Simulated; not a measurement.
`C[O][Al]([CH3])[F]` + H₂S → `[CH3][Al]([F])[SH]` + CH₃OH at 400 K and 1 bar (ligand exchange at the Al–O bond).

Program: an electronic-structure code. Geometries: PBE0-D4/def2-TZVP. ΔE: electronic, gas phase. CCSD(T)/CBS is the MP2 limit (def2-TZVPP, def2-QZVPP) plus CCSD(T) − MP2 in def2-TZVPP, frozen cores. This one scheme is used for every species. One conformer a species, not always the lowest.

```json
{"species": "`C[O][Al]([CH3])[F]`", "CCSD(T)/CBS energy (Eh)": "-496.83409", "H − E (kJ/mol)": "247.2", "S (J/(mol·K))": "410.9"}
{"species": "H₂S", "CCSD(T)/CBS energy (Eh)": "-398.97279", "H − E (kJ/mol)": "53.4", "S (J/(mol·K))": "215.9"}
{"species": "`[CH3][Al]([F])[SH]`", "CCSD(T)/CBS energy (Eh)": "-780.18144", "H − E (kJ/mol)": "156.3", "S (J/(mol·K))": "377.9"}
{"species": "CH₃OH", "CCSD(T)/CBS energy (Eh)": "-115.61712", "H − E (kJ/mol)": "151.2", "S (J/(mol·K))": "252.6"}
```

H − E and S are ideal-gas, rigid-rotor, harmonic terms from PBE0-D4/def2-TZVP, for one conformer and one mirror image of each species. 1 Eh = 2625.50 kJ/mol, R = 8.31446 J/(mol·K).

Question: By hand: ΔE, ΔH, ΔS and ΔG.

Answer: ΔE = (-780.18144) + (-115.61712) − (-496.83409) − (-398.97279) = 0.00832 Eh = 21.8 kJ/mol. Δ(H − E) = 156.3 + 151.2 − 247.2 − 53.4 = 6.9, so ΔH = 28.7 kJ/mol. ΔS = 377.9 + 252.6 − 410.9 − 215.9 = 3.7 J/(mol·K). ΔG = 28.7 − 400 × (3.7)/1000 = 27.2 kJ/mol.

Question: By hand: the equilibrium constant, and the temperature at which ΔG would vanish if ΔH and ΔS stayed fixed.

Answer: log₁₀ K = −ΔG/(RT ln 10) = -3.6. ΔG = 0 at ΔH/ΔS = 7757 K, far beyond where these terms or the molecules hold.

The number of gas molecules stays the same, so ΔS is small and ΔH decides. A doubt of 5 kJ/mol in ΔE shifts log₁₀ K by 0.7 here. Other conformers and mirror images would add mixing entropy, several J/(mol·K) or more a flexible species. Modes under 60 cm⁻¹, often nearly free rotors, make the harmonic entropy too high. These are equilibria of isolated gas molecules and say nothing of rates. Largest T1 diagnostic: 0.012 (customary marks: 0.02 for closed shells, 0.045 for open ones).

Wall-clock times of runs on species here (3 to 11 atoms): PBE0-D4/def2-TZVPP single point (4 runs), 0.25 to 2.3 s each on 2 to 4 threads; MP2/def2-QZVPP single point (2 runs), 14 s each on 2 to 4 threads; CCSD(T)/def2-TZVPP single point (4 runs), 0.3 s to 1.8 min each on 2 to 4 threads; PBE0-D4/def2-TZVP relaxation (4 runs), 0.6 to 74 s each on 2 to 4 threads; CCSD(T)/def2-QZVPP single point (2 runs), 8 to 87 s each on 2 threads; PBE0-D4/def2-TZVP vibrational analysis (4 runs), 2.9 s to 1.7 min each on 2 to 4 threads. The processor was Arm Neoverse V2 (where recorded). Some hosts were shared, so the times are rough. The program was a development build.
